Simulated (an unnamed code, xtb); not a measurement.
# Two structures of HKNP

Structure a is `P=[N][K]`, a singlet and structure b is a singlet given by its coordinates. Both are isolated molecules in the gas phase, relaxed with r2SCAN-D4/def2-TZVP.

a (Å):

```yaml
atoms:
  - { symbol: K, position_ang: [1.7475, 1.6321, -0.9068] }
  - { symbol: N, position_ang: [0.4634, -0.3339, -1.4686] }
  - { symbol: P, position_ang: [-0.1557, -1.7110, -1.7949] }
  - { symbol: H, position_ang: [-1.6119, -1.4940, -2.1159] }
```

b (Å):

```xyz
4

K     0.5489    1.3049   -1.2361
N     1.2184   -1.1177   -1.3897
P    -0.1562   -1.6752   -1.7906
H    -1.1677   -0.4187   -1.8698
```

Close contacts (Å): K1–N2 2.52, K1–P3 3.11, N2–P3 1.54, K1–H4 2.51, P3–H4 1.61.

Energies in hartree; the thermal terms are from r2SCAN-D4/def2-TZVP harmonic frequencies (ideal gas, rigid rotor, one conformer each, 298.15 K, 1 atm) and include the zero-point energy:

|  | a | b |
| --- | --- | --- |
| E, CCSD(T)/def2-TZVPP | −995.488898 | −995.493595 |
| zero-point energy | 0.009967 | 0.010016 |
| H(298 K) − E | 0.015843 | 0.015138 |
| G(298 K) − E | −0.018704 | −0.017506 |

Problem. Work out ΔE, ΔE₀, ΔH and ΔG for a → b in kJ/mol (1 Eh = 2625.50 kJ/mol) and the equilibrium ratio [b]/[a].

Solution. 1. ΔE = −995.493595 − (−995.488898) = −0.004697 Eh = −12.33 kJ/mol.
2. ΔE₀ = ΔE + ΔZPE = −0.004697 + (+0.000049) Eh = −12.20 kJ/mol.
3. ΔH = ΔE + (−0.000705) Eh = −14.18 kJ/mol.
4. ΔG = ΔE + (+0.001198) Eh = −9.19 kJ/mol, so ΔS = (ΔH − ΔG)/T = −16.8 J/(mol K).
5. kT = 0.9442 mEh, so K = [b]/[a] = exp(−ΔG/kT) = exp(+3.71) ≈ 41.

Structure b is favoured at this temperature. An error of 4 kJ/mol in ΔG would change K by a factor of 5. HF/def2-TZVPP found them nearly level. Mirror images and further conformers aren't counted.

Other levels gave ΔE = −15.7 (r2SCAN-D4/def2-TZVP); +0.6 (HF/def2-TZVPP); −9.2 (MP2/def2-TZVPP) kJ/mol. The correlated steps freeze 11 core orbitals; the last core shell of K is correlated, in a basis made for valence electrons. Programs: unnamed code.
